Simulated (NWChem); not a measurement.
|  | SMILES | formula | geometry optimised at |
|---|---|---|---|
| A | N[Si@@H](Cl)CF | CH5ClFNSi | B3LYP/6-31G* (spherical d) |
| B | CN[Si@H](F)Cl | CH5ClFNSi | B3LYP/6-31G* (spherical d) |
| C | C(F)(F)[C@@H]1C=CO1 | C4H4F2O | PBE0/def2-SVP |
| D | O=C1C[C@H](F)[C@@H]1F | C4H4F2O | PBE0/def2-SVP |

Rank by dipole moment, lowest first, as NWChem gives it at M06-2X/def2-SVP. Flexible species stand in one conformer each, which need not be the lowest.

A (1.70 D), C (2.40 D), B (2.84 D), D (3.98 D)
